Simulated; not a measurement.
Results of a calculation; reference values are marked as such.
Species: U67+. Configuration: [Ar] 3d7 (the NIST ground configuration). Code: a radial shooting solver on a logarithmic mesh with Libxc functionals. Model: Dirac Kohn-Sham, exchange-only PBE, spin-unpolarised, spherical densities, finite nucleus; open shells fill j = l - 1/2 first; Fermi nuclear charge, rms radius 5.8571 fm.

Unscreened Slater integrals over Kohn-Sham orbitals (eV). Large and small components are both included. Empty in this configuration: 4s1/2.

F0(3d5/2,3d5/2): 184.85
F2(3d5/2,3d5/2): 95.595
F4(3d5/2,3d5/2): 61.849
F0(3d5/2,3d3/2): 188.20
F2(3d5/2,3d3/2): 96.560
G2(3d5/2,3d3/2): 93.541
G4(3d5/2,3d3/2): 60.474
F0(3d5/2,3p3/2): 171.17
F2(3d5/2,3p3/2): 81.516
G1(3d5/2,3p3/2): 84.728
G3(3d5/2,3p3/2): 57.189
F0(3d5/2,3p1/2): 182.47
G3(3d5/2,3p1/2): 65.495
F0(3d5/2,4s1/2): 109.51
G2(3d5/2,4s1/2): 10.916
F0(3d3/2,3d3/2): 191.83
F2(3d3/2,3d3/2): 97.851
F0(3d3/2,3p3/2): 173.81
F2(3d3/2,3p3/2): 81.039
G1(3d3/2,3p3/2): 82.093
G3(3d3/2,3p3/2): 55.373
F0(3d3/2,3p1/2): 185.76
G1(3d3/2,3p1/2): 101.62
F0(3d3/2,4s1/2): 110.35
G2(3d3/2,4s1/2): 10.722
F0(3p3/2,3p3/2): 163.43
F2(3p3/2,3p3/2): 80.829
F0(3p3/2,3p1/2): 172.49
G2(3p3/2,3p1/2): 79.736
F0(3p3/2,4s1/2): 107.16
G1(3p3/2,4s1/2): 11.542
F0(3p1/2,3p1/2): 184.07
F0(3p1/2,4s1/2): 109.92
G1(3p1/2,4s1/2): 11.589
F0(4s1/2,4s1/2): 88.107

Run time: the run behind this took 0.07 s of wall time on one thread (processor not recorded).
